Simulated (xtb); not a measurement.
I4Sn (SMILES [I][Sn]([I])([I])[I]), singlet, from a rough starting geometry (GFN-xTB shapes and energies of metal compounds can be far from the true ones).

Here is a job for xtb.
```
$ xtb mol.xyz --gfn 2 --opt vtight --json

# file mol.xyz
5

I     -1.63957528    -0.63464081    -2.06675802
Sn     0.01066854     0.03371307     0.01337655
I      0.56860097     2.68254984    -0.09597836
I      2.28676919    -1.45178758    -0.17577498
I     -1.21322277    -0.57738776     2.29602161
```

Problem. What does this run give for the dipole moment, HOMO-LUMO gap, total energy at the end of the optimisation?

Solution. 
```yaml
dipole_moment: 0.00 D
HOMO-LUMO gap: 1.26 eV
total_energy_at_the_end_of_the_optimisation: -17.5740 Eh
```
